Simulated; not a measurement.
The numbers below are computed, except where a source is named.
Valence configurations of Md (all share [Rn]). Level of theory: scalar-relativistic Kohn-Sham, r2SCAN, spin-polarised, spherical densities, finite nucleus; open shells are filled with parallel spins first (spin-orbit coupling, left out, can overturn this in heavy ions); meta-GGA in the generalised Kohn-Sham scheme; Fermi nuclear charge, rms radius 5.89 fm (estimated from 0.836 A^(1/3) + 0.57 fm) (a radial shooting solver on a logarithmic mesh with Libxc functionals). Energies are relative to 5f13 7s2; eigenvalues in eV for spin up.

| valence | E (eV) | moment (Bohr magnetons) | e(5f) | e(6d) | e(7p) | e(7s) |
|---|---|---|---|---|---|---|
| 5f13.5 7s1.5 | -0.153 | 1 | -3.125 | - | - | -3.813 |
| 5f13 7s2 | 0.000 | 1 | -5.985 | - | - | -4.189 |
| 5f14 7s1 | 0.379 | 1 | -0.518 | - | - | -3.414 |
| 5f13 7s1.5 7p0.5 | 1.555 | 2 | -6.955 | - | -1.468 | -5.051 |
| 5f13 6d0.5 7s0.5 7p1 | 4.690 | 3 | -7.611 | -1.719 | -1.984 | -5.563 |
| 5f13 6d1 7s0.5 7p0.5 | 4.847 | 3 | -6.733 | -1.279 | -1.620 | -5.108 |
| 5f12 6d1 7s2 | 6.556 | 3 | -11.402 | -1.710 | - | -5.286 |
| 5f13 6d2 | 6.894 | 3 | -6.129 | -0.994 | - | - |
| 5f12 7s2 7p1 | 7.365 | 3 | -14.154 | - | -2.232 | -6.604 |
| 5f11.5 7s2 7p1.5 | 13.290 | 4 | -18.310 | - | -2.820 | -7.717 |

NIST lists [Rn] 5f13 7s2 as the ground configuration; this level of theory puts 5f13.5 7s1.5 lower, by 0.153 eV. The energies are those of spherical high-spin densities, not of single terms.

Timing: 10 timed runs behind this needed 0.35 to 0.84 s of wall time each (median 0.37 s), on one thread of Arm Neoverse V1. The hosts were shared, so the times are rough.
